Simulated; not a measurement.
The uranium ion U+, 91 electrons, occupied as [Rn] 5f3 7s2.

Method: scalar-relativistic Kohn-Sham, MS2 meta-GGA, spin-polarised, spherical densities, finite nucleus; open shells are filled with parallel spins first (spin-orbit coupling, left out, can overturn this in heavy ions); meta-GGA in the generalised Kohn-Sham scheme; Fermi nuclear charge, rms radius 5.8571 fm; computed with a radial shooting solver on a logarithmic mesh with Libxc functionals.

Energy parts (eV):
total: -760850.04
kinetic: 893615.34
electron-nucleus: -1924270.31
Hartree: 282585.91
exchange-correlation: -12780.97

Orbitals (lengths in bohr, moments of r in powers of bohr):
| orbital | occ. | eigenvalue (eV) | <r> | <r^2> | <1/r> |
|---|---|---|---|---|---|
| 1s up | 1 | -115996.4 | 0.01365 | 0.0002619 | 122.6 |
| 1s down | 1 | -115996.4 | 0.01365 | 0.0002619 | 122.6 |
| 2s up | 1 | -21709.18 | 0.05730 | 0.003909 | 28.91 |
| 2s down | 1 | -21709.17 | 0.05730 | 0.003909 | 28.91 |
| 2p up | 3 | -18041.85 | 0.05340 | 0.003496 | 24.15 |
| 2p down | 3 | -18041.84 | 0.05340 | 0.003496 | 24.15 |
| 3s up | 1 | -5492.638 | 0.1478 | 0.02502 | 10.66 |
| 3s down | 1 | -5492.452 | 0.1478 | 0.02502 | 10.66 |
| 3p up | 3 | -4472.200 | 0.1521 | 0.02684 | 9.321 |
| 3p down | 3 | -4471.979 | 0.1520 | 0.02684 | 9.321 |
| 3d up | 5 | -3584.609 | 0.1384 | 0.02238 | 8.644 |
| 3d down | 5 | -3584.417 | 0.1384 | 0.02237 | 8.645 |
| 4s up | 1 | -1409.138 | 0.3201 | 0.1155 | 4.647 |
| 4s down | 1 | -1408.990 | 0.3201 | 0.1155 | 4.647 |
| 4p up | 3 | -1075.094 | 0.3446 | 0.1348 | 4.095 |
| 4p down | 3 | -1074.961 | 0.3446 | 0.1347 | 4.094 |
| 4d up | 5 | -737.5949 | 0.3578 | 0.1473 | 3.698 |
| 4d down | 5 | -737.4190 | 0.3578 | 0.1473 | 3.698 |
| 4f up | 7 | -380.8425 | 0.3547 | 0.1473 | 3.352 |
| 4f down | 7 | -380.5473 | 0.3546 | 0.1472 | 3.352 |
| 5s up | 1 | -318.3007 | 0.6685 | 0.4990 | 2.084 |
| 5s down | 1 | -317.6300 | 0.6679 | 0.4980 | 2.087 |
| 5p up | 3 | -215.9220 | 0.7521 | 0.6341 | 1.801 |
| 5p down | 3 | -214.9422 | 0.7507 | 0.6319 | 1.805 |
| 5d up | 5 | -107.3599 | 0.8842 | 0.8874 | 1.494 |
| 5d down | 5 | -105.8861 | 0.8821 | 0.8836 | 1.499 |
| 6s up | 1 | -55.9002 | 1.470 | 2.411 | 0.8939 |
| 6s down | 1 | -54.3144 | 1.480 | 2.444 | 0.8866 |
| 6p up | 3 | -31.2209 | 1.801 | 3.644 | 0.7152 |
| 6p down | 3 | -29.9980 | 1.816 | 3.709 | 0.7079 |
| 5f up | 3 | -11.3819 | 1.445 | 2.574 | 0.9249 |
| 7s up | 1 | -10.0849 | 3.657 | 14.93 | 0.3430 |
| 7s down | 1 | -9.7522 | 3.761 | 15.76 | 0.3314 |
| 5f down | 0 | -9.5996 | 1.480 | 2.739 | 0.9129 |

The highest occupied level is 7s down at -9.752 eV. The spin density at the nucleus is 27.68 e/bohr^3 (1s 0.12, 2s -0.57, 3s -7.62, 4s 6.44, 5s -17.13, 6s 28.57, 7s 17.86). Summed over all electrons, <r^2> = 84.02 bohr^2, which gives a Langevin (diamagnetic) susceptibility term of -66.5 x 10^-6 cm^3/mol. The density falls to 0.001 e/bohr^3 at r = 4.99 bohr. The electron density at the nucleus is 6.762e+06 e/bohr^3 (large components only).

The calculation behind this took 0.38 s (wall time) on one thread (processor not recorded).
